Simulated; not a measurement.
Np II, configuration [Rn] 5f4 6d1 7s1. Method: Dirac Kohn-Sham, BP86, spin-unpolarised, spherical densities, finite nucleus; open shells are shared between the two j in proportion to 2j + 1; Fermi nuclear charge, rms radius 5.7436 fm; computed with a radial shooting solver on a logarithmic mesh with Libxc functionals.

Normalised radial functions P(r) = r R(r) (large component), r in bohr:

r,6p3/2,5f5/2,6d3/2
0.000862,0.0009,0.0000,0.0000
0.001187,0.0017,0.0000,0.0000
0.001635,0.0030,0.0000,0.0001
0.002233,0.0053,0.0000,0.0001
0.003076,0.0093,0.0000,0.0002
0.004235,0.0161,0.0000,0.0005
0.005786,0.0268,0.0000,0.0011
0.007968,0.0439,0.0001,0.0023
0.01089,0.0683,0.0002,0.0047
0.01499,0.1011,0.0006,0.0098
0.02065,0.1365,0.0018,0.0198
0.0282,0.1591,0.0051,0.0372
0.03884,0.1432,0.0141,0.0657
0.05306,0.0619,0.0353,0.1016
0.07307,-0.0844,0.0827,0.1312
0.1006,-0.2095,0.1714,0.1196
0.1375,-0.1673,0.2980,0.0353
0.1893,0.0882,0.4221,-0.1065
0.2607,0.3055,0.4306,-0.1877
0.3562,0.1395,0.2196,-0.0839
0.4905,-0.3098,-0.2097,0.1625
0.6701,-0.4317,-0.6545,0.2940
0.9229,0.0647,-0.8959,0.1189
1.271,0.6925,-0.8418,-0.2636
1.736,0.8625,-0.6162,-0.5691
2.391,0.5881,-0.3599,-0.6476
3.293,0.2421,-0.1700,-0.5171
4.498,0.0600,-0.0641,-0.3058
6.195,0.0071,-0.0162,-0.1187
8.463,0.0003,-0.0025,-0.0281
11.65,0.0000,-0.0002,-0.0033

6p3/2: eigenvalue -27.925 eV, 4 radial nodes at r = 0.0614, 0.172, 0.395, 0.895 bohr, <r> = 1.85 bohr, 90 % of the charge inside 2.67 bohr. 5f5/2: eigenvalue -10.963 eV, 1 radial node at r = 0.425 bohr, <r> = 1.38 bohr, 90 % of the charge inside 2.24 bohr. 6d3/2: eigenvalue -8.441 eV, 3 radial nodes at r = 0.150, 0.400, 1.03 bohr, <r> = 2.83 bohr, 90 % of the charge inside 4.35 bohr.

Run time: the run behind this took 0.3 s of wall time on one thread (processor not recorded).
